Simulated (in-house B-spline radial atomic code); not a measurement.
Whole-atom quantities along the 1-electron series, configuration 1s1. Computed with an all-electron radial atomic-structure program (B-spline basis): non-relativistic Hartree-Fock, average of the configuration, point nuclei.

This level leaves out relativity, spin-orbit splitting included, which matters for heavy ions.

```
  ion   Z  E/Z² (Eh)  Σ<r²> (bohr²)  n(0)/Z³ (bohr⁻³)  Lamb diamagnetic shielding (ppm)
Hg79+  80       -0.5     0.00046875           0.31831                           1420.04
Tl80+  81          ?              ?                 ?                                 ?
Pb81+  82       -0.5     0.00044616           0.31831                           1455.54
Bi82+  83       -0.5     0.00043548           0.31831                           1473.29
Po83+  84       -0.5     0.00042517           0.31831                           1491.04
At84+  85          ?              ?                 ?                                 ?
Rn85+  86       -0.5     0.00040562           0.31831                           1526.54
Fr86+  87          ?              ?                 ?                                 ?
Ra87+  88       -0.5      0.0003874           0.31831                           1562.04
Ac88+  89       -0.5     0.00037874           0.31831                           1579.79
```

(1) Fill in the row of Tl80+.

(2) Fill in the row of At84+.

(3) Fill in the row of Fr86+.

(4) With what power of Z does the column «Σ<r²> (bohr²)» change over this range?

Answers

(1) E/Z² (Eh): -0.5; Σ<r²> (bohr²): 0.00045725; n(0)/Z³ (bohr⁻³): 0.31831; Lamb diamagnetic shielding (ppm): 1437.79.

(2) E/Z² (Eh): -0.5; Σ<r²> (bohr²): 0.00041522; n(0)/Z³ (bohr⁻³): 0.31831; Lamb diamagnetic shielding (ppm): 1508.79.

(3) E/Z² (Eh): -0.5; Σ<r²> (bohr²): 0.00039635; n(0)/Z³ (bohr⁻³): 0.31831; Lamb diamagnetic shielding (ppm): 1544.29.

(4) A fit of the logarithm of its size against log Z from Z = 80 to 89 has slope -2.00. Unscreened non-relativistic hydrogenic orbitals would give -2.

Run times: 10 timed runs behind this needed 0.01 to 0.02 s of wall time each (median 0.01 s), on one thread (processor not recorded).
